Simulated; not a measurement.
Results of a calculation; reference values are marked as such.
The fluorine ion F+, 8 electrons, occupied as [He] 2s2 2p2 3p2 (not the ground configuration). Level of theory: Dirac Kohn-Sham, PBEsol, spin-unpolarised, spherical densities, finite nucleus; open shells fill j = l - 1/2 first; Fermi nuclear charge, rms radius 2.8976 fm (a radial shooting solver on a logarithmic mesh with Libxc functionals).

Normalised radial functions P(r) = r R(r) (large component), r in bohr:

```
   r/bohr * 2p1/2 (the largest magnitude, 1.05, reaches the edge; | marks zero)
  0.01847 *
  0.02083 |*
  0.02348 |*
  0.02648 |*
  0.02985 |*
  0.03366 |*
  0.03795 | *
  0.04279 | *
  0.04824 |  *
  0.05439 |  *
  0.06133 |   *
  0.06915 |    *
  0.07796 |     *
   0.0879 |      *
  0.09911 |        *
   0.1117 |          *
    0.126 |            *
   0.1421 |               *
   0.1602 |                 *
   0.1806 |                     *
   0.2036 |                        *
   0.2296 |                            *
   0.2589 |                                *
   0.2919 |                                    *
   0.3291 |                                        *
    0.371 |                                            *
   0.4183 |                                                *
   0.4717 |                                                   *
   0.5318 |                                                     *
   0.5996 |                                                      *
    0.676 |                                                      *
   0.7622 |                                                    *
   0.8594 |                                                 *
    0.969 |                                             *
    1.093 |                                        *
    1.232 |                                  *
    1.389 |                            *
    1.566 |                     *
    1.766 |                *
    1.991 |           *
    2.245 |       *
    2.531 |    *
    2.853 |  *
    3.217 | *
    3.627 |*
     4.09 *
    4.611 *
    5.199 *
    5.862 *
    6.609 *
    7.452 *
    8.402 *
    9.473 *
    10.68 *
```

2p1/2: eigenvalue -53.035 eV, 0 radial nodes, <r> = 0.841 bohr, 90 % of the charge inside 1.39 bohr.

Timing: the run behind this took 0.07 s of wall time on one thread (processor not recorded).
